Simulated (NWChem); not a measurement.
InH4SCl; SMILES of its parts S.[Cl][InH2]

```xyz
7

In     0.6730     0.4253    -0.0063
H      1.3474     0.5013    -1.5816
H      1.3289     0.4428     1.5817
Cl    -1.6603     1.0605    -0.0052
S     -0.3420    -2.2467    -0.0460
H     -0.4603    -2.3286     1.2978
H     -1.4947    -1.5361    -0.1657
```
Atoms are numbered in this order, from 1.

All runs: NWChem. Coordinates come from a PBE0/def2-SVP (def2 core potentials past Kr) optimisation.

Estimate the computed values for B3LYP/STO-3G, non-relativistic. Quantities: highest occupied level (eV); orbital gap (eV); dipole (D).

The highest occupied level (eV) is -4.35, the orbital gap (eV) is 7.37 and the dipole (D) comes out as 4.30.
